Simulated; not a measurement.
Coulomb parameter of the 5f shell of the americium ion Am2+ in the model configuration [Rn] 5f5.5 7s1.5, as a second difference U = [E(n + 0.5) + E(n - 0.5) - 2 E(n)] / (0.5)^2 with all orbitals relaxed. "Bare": the charge of the atom changes with n. "Screened": the 7s shell takes up the change at fixed total charge, which measures U(5f,5f) + U(7s,7s) - 2 U(5f,7s). All-electron calculation, scalar-relativistic Kohn-Sham, PBE, spin-unpolarised, spherical densities, point nucleus. Program: a radial shooting solver on a logarithmic mesh with Libxc functionals.

case              configuration  E - E(n) (eV)
start          [Rn] 5f5.5 7s1.5          0.000
bare +0.5        [Rn] 5f6 7s1.5        -10.367
bare -0.5        [Rn] 5f5 7s1.5         13.824
screened +0.5      [Rn] 5f6 7s1         -2.927
screened -0.5      [Rn] 5f5 7s2          3.957

U(bare) = 13.825 eV, U(screened by 7s) = 4.120 eV, against the Slater integral F0(5f,5f) = 20.219 eV with frozen orbitals.

Cost: 5 timed runs behind this took 0.3 to 0.38 s of wall time each (median 0.33 s), on one thread of Intel Xeon Platinum 8259CL. The hosts were shared with other jobs.
